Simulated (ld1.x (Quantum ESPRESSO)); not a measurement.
# einsteinium: RRKJ pseudisation with LDA (PZ), scalar-relativistic reference atom.

ld1.x (Quantum ESPRESSO) 7.5 input, shortened:

```
&input
   title='Es', zed=99., rel=1, dft='PZ', iswitch=3,
   config='[Rn] 5f10 6d1 7s0 7p0'
 /
 &inputp
   pseudotype=2, tm=.false., rho0=0.01, lloc=0,
   nlcc=.true., rcore=1.30
 /
3
6P  2  1   6.00   0.00  2.45  2.45  0.0
6D  3  2   1.00   0.00  3.65  3.65  0.0
6S  1  0   2.00   0.00  1.50  1.50  0.0
 &test
   configts(1)='6s2 6p6 6d1 7s0 7p0'
 /
```

Poles of the logarithmic derivatives, all-electron (AE) and pseudo (PS). s: poles at -0.7, 3.1 (AE) and -0.8, 2.9 (PS) Ry. p: poles at 0.3, 4.6 (AE) and 0.2, 4.0 (PS) Ry. d: poles at -0.9, 2.0 (AE) and -0.9, 2.3 (PS) Ry. Test radius 3.95 bohr.

- Cutoffs needed: 70 Ry and 120 Ry (the cutoffs (Ry, on a coarse ladder) from which the occupation-weighted sum of valence levels, in a spherical-Bessel basis at the reference potential, stays within 10 and 1 mRy of its value at 400 Ry)
- Ghost test: no extra level below or beside the all-electron valence levels (p, d, s, f tested) (spherical-Bessel basis up to 400 Ry, 20 bohr box)
- Largest excitation error: +397 meV (all-electron minus pseudo) for 6s2 6p6 6d0 7s2 7p0, out of 7 test configurations

Run time: the calculation behind this took 3.1 s of wall time on one thread (processor not recorded).
